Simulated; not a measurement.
Consider the substitution at a C–B bond: `CBC([SiH3])Cl` + HCl → `[SiH3]C(Cl)Cl` + `BC`.

Gas-phase electronic energies from the program, PBE0-D4/def2-TZVP geometries. CCSD(T)/CBS adds triple-zeta CCSD(T) − MP2 to the extrapolated MP2 energy (def2 sets, frozen cores). This one scheme is used for every species. Functionals use def2-TZVPP. One conformer a species, not always the lowest.

Task: Is it downhill or uphill in electronic energy at CCSD(T)/CBS, and by how much? (Estimate.)

Result: Computed: Uphill: ΔE = +23.7 kcal/mol.

Task: What do these levels give: ωB97X-V, B2PLYP, PBE, MP2/def2-TZVPP, SCS-MP2/def2-TZVPP, SCS-MP2/def2-QZVPP? (Best estimate.)

Result: the program gave: ωB97X-V 22.9, B2PLYP 22.5, PBE 22.7, MP2/def2-TZVPP 24.2, SCS-MP2/def2-TZVPP 22.8, SCS-MP2/def2-QZVPP 22.5 kcal/mol.

Largest T1 diagnostic among the species: 0.011.

The D4 term adds +1.2 kcal/mol with B3LYP and +0.8 kcal/mol with PBE0; it sums over pairs of atoms, weighted by their polarisabilities, and B3LYP, whose exchange is more repulsive, gets the larger term. In def2-TZVPP, CCSD(T) changes the Hartree–Fock value by +2.9 kcal/mol (the triples alone add +0.0 kcal/mol) and MP2 changes it by +2.8 kcal/mol.

B3LYP here is the variant with VWN-RPA as its local correlation; programs differ in this.

Wall-clock times of runs on species here (2 to 13 atoms): PBE0-D4/def2-TZVPP single point (4 runs), 0.2 to 3.7 s each on 2 to 4 threads; PBE0-D4/def2-TZVP vibrational analysis (3 runs), 1.5 to 85 s each on 2 threads. They ran on Arm Neoverse V2 or Intel Xeon 6975P-C (where recorded). Some hosts were shared, and the program was a development build.
